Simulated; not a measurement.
Consider the germylene formation by 1,1-elimination: `[CH3][GeH]([F])[CH2]F` → `CF` + `[CH3][Ge][F]`.

Calculated with an electronic-structure code (gas phase, PBE0-D4/def2-TZVP geometries, no zero-point term in ΔE). CBS: MP2 limit from def2 TZ/QZ plus the TZ coupled-cluster correction, frozen cores. This one scheme is used for every species. DFT in def2-TZVPP. B3LYP here is the variant with VWN-RPA as its local correlation; programs differ in this. For Ge outer-core shells are correlated without core-valence functions, which leaves a few kJ/mol of doubt a bond. Scalar relativity is left out up to krypton. Each species was taken in one conformer, which may not be the lowest.

`[CH3][GeH]([F])[CH2]F`:

```xyz
11

C    -1.568    0.355   -0.407
Ge    0.353    0.564   -0.343
F     0.674    1.984    0.626
C     1.246   -0.928    0.581
F     0.425   -1.439    1.574
H    -1.838   -0.476   -1.062
H    -1.942    0.148    0.596
H    -2.030    1.267   -0.784
H     1.022    0.844   -1.702
H     2.176   -0.583    1.041
H     1.482   -1.736   -0.120
```

`CF`:

Cartesian coordinates in Å:
```
C -0.059 0.011 0.009
F 1.277 -0.248 -0.192
H -0.520 0.271 -0.947
H -0.160 0.845 0.707
H -0.538 -0.879 0.423
```

`[CH3][Ge][F]`:

```xyz
6

C     0.223   -0.439   -0.315
Ge   -0.047    0.393    1.464
F    -0.962    1.773    0.851
H     0.784   -1.374   -0.265
H     0.755    0.269   -0.960
H    -0.753   -0.623   -0.775
```

```json
{"level": "PBE-D4", "ΔE (kcal/mol)": "17.4", "difference from CCSD(T)/CBS": "-1.6"}
{"level": "r2SCAN-D4", "ΔE (kcal/mol)": "21.5", "difference from CCSD(T)/CBS": "2.5"}
{"level": "PBE0-D4", "ΔE (kcal/mol)": "20.7", "difference from CCSD(T)/CBS": "1.7"}
{"level": "B3LYP-D4", "ΔE (kcal/mol)": "15.0", "difference from CCSD(T)/CBS": "-4.0"}
{"level": "ωB97X-V", "ΔE (kcal/mol)": "21.3", "difference from CCSD(T)/CBS": "2.3"}
{"level": "ωB97M-V", "ΔE (kcal/mol)": "17.8", "difference from CCSD(T)/CBS": "-1.2"}
{"level": "B2PLYP", "ΔE (kcal/mol)": "16.7", "difference from CCSD(T)/CBS": "-2.3"}
{"level": "PBE", "ΔE (kcal/mol)": "15.6", "difference from CCSD(T)/CBS": "-3.4"}
{"level": "r2SCAN", "ΔE (kcal/mol)": "21.0", "difference from CCSD(T)/CBS": "2.0"}
{"level": "PBE0", "ΔE (kcal/mol)": "19.2", "difference from CCSD(T)/CBS": "0.2"}
{"level": "B3LYP", "ΔE (kcal/mol)": "12.2", "difference from CCSD(T)/CBS": "-6.8"}
{"level": "HF/def2-TZVPP", "ΔE (kcal/mol)": "15.7", "difference from CCSD(T)/CBS": "-3.3"}
{"level": "MP2/def2-TZVPP", "ΔE (kcal/mol)": "24.0", "difference from CCSD(T)/CBS": "5.0"}
{"level": "SCS-MP2/def2-TZVPP", "ΔE (kcal/mol)": "21.3", "difference from CCSD(T)/CBS": "2.3"}
{"level": "CCSD/def2-TZVPP", "ΔE (kcal/mol)": "21.2", "difference from CCSD(T)/CBS": "2.2"}
{"level": "CCSD(T)/def2-TZVPP", "ΔE (kcal/mol)": "21.8", "difference from CCSD(T)/CBS": "2.8"}
{"level": "HF/def2-QZVPP", "ΔE (kcal/mol)": "15.2", "difference from CCSD(T)/CBS": "-3.8"}
{"level": "MP2/def2-QZVPP", "ΔE (kcal/mol)": "22.1", "difference from CCSD(T)/CBS": "3.1"}
{"level": "SCS-MP2/def2-QZVPP", "ΔE (kcal/mol)": "19.8", "difference from CCSD(T)/CBS": "0.8"}
{"level": "HF/CBS(def2)", "ΔE (kcal/mol)": "15.1", "difference from CCSD(T)/CBS": "-3.9"}
{"level": "MP2/CBS(def2)", "ΔE (kcal/mol)": "21.1", "difference from CCSD(T)/CBS": "2.1"}
{"level": "CCSD/CBS(def2)", "ΔE (kcal/mol)": "18.4", "difference from CCSD(T)/CBS": "-0.6"}
{"level": "CCSD(T)/CBS", "ΔE (kcal/mol)": "19.0", "difference from CCSD(T)/CBS": "0"}
```

Largest T1 diagnostic among the species: 0.013.

The D4 term adds +2.8 kcal/mol with B3LYP and +1.5 kcal/mol with PBE0; it sums over pairs of atoms, weighted by their polarisabilities, and B3LYP, whose exchange is more repulsive, gets the larger term. From PBE to PBE0 (25 % exact exchange), in def2-TZVPP and without D4, ΔE moves by +3.6 kcal/mol. In def2-TZVPP, CCSD(T) changes the Hartree–Fock value by +6.1 kcal/mol (the triples alone add +0.6 kcal/mol) and MP2 changes it by +8.2 kcal/mol.

CCSD(T)/CBS has its own doubt, a few kJ/mol and more with outer-core shells, so smaller differences from it don't rank the levels.

Wall-clock times of runs on species here (5 to 11 atoms): PBE-D4/def2-TZVPP single point (3 runs), 0.7 to 3.2 s each on 2 to 4 threads; B3LYP-D4/def2-TZVPP single point (3 runs), 0.8 to 6.5 s each on 2 to 4 threads; B97M-V/def2-TZVPP single point (2 runs), 2.6 to 3.7 s each on 2 threads; PBE0-D4/def2-TZVP relaxation (3 runs), 4.2 to 51 s each on 2 to 4 threads; CCSD(T)/def2-TZVPP single point (3 runs), 1.5 s to 6.8 min each on 2 to 4 threads; MP2/def2-QZVPP single point (2 runs), 11 to 40 s each on 2 to 4 threads. The processor was Arm Neoverse V1 (where recorded). Some hosts were shared, and the program was a development build.
